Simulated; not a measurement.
Isomers of CH8BFSi2, relaxed with PBE0-D4/def2-TZVP; electronic energies, one conformer each and not always the lowest. Functionals use def2-TZVPP; CBS adds triple-zeta CCSD(T) − MP2 to the MP2 limit of def2-TZVPP and def2-QZVPP.

Problem. Order them by energy at frozen-core CCSD(T)/CBS, lowest first. (An estimate is asked.)
A. `B[SiH2][SiH](C)F`
B. `BC(F)[SiH2][SiH3]`
C. `B[Si](C)(F)[SiH3]`
D. `FB([SiH3])C[SiH3]`
E. `BC(F)([SiH3])[SiH3]`
F. `BC([SiH3])[SiH2]F`
G. `C[SiH](F)B[SiH3]`
H. `FC([SiH3])B[SiH3]`

Solution. F (0.0 kcal/mol), D (7.4 kcal/mol), A (13.3 kcal/mol), C (15.5 kcal/mol), G (16.9 kcal/mol), E (63.5 kcal/mol), B (65.2 kcal/mol), H (68.6 kcal/mol).

Problem. How do ωB97M-V, B3LYP-D4, r2SCAN-D4, MP2/CBS(def2) place them (kcal/mol, against `BC([SiH3])[SiH2]F`)? (An estimate is asked.)

Solution. Computed: 
```tsv
isomer	ωB97M-V	B3LYP-D4	r2SCAN-D4	MP2/CBS(def2)
`BC(F)[SiH2][SiH3]`	63.5	60.4	60.5	70.2
`B[Si](C)(F)[SiH3]`	16.9	13.0	13.2	19.1
`C[SiH](F)B[SiH3]`	18.1	15.0	15.1	20.6
`FC([SiH3])B[SiH3]`	66.4	64.0	63.7	73.5
`FB([SiH3])C[SiH3]`	6.6	4.3	4.6	10.3
`B[SiH2][SiH](C)F`	14.7	11.1	10.8	16.6
`BC(F)([SiH3])[SiH3]`	61.0	59.1	60.5	67.1
```

B3LYP here is the variant with VWN-RPA as its local correlation; programs differ in this.

Wall-clock times of runs on species here (13 atoms): PBE0-D4/def2-TZVPP single point (8 runs), 2.5 to 4.4 s each; CCSD(T)/def2-TZVPP single point (8 runs), 75 s to 4.4 min each. They ran on 4 threads of various AMD EPYC, Arm Neoverse and Intel Xeon processors (where recorded). Some hosts were shared with other jobs. The program was a development build.
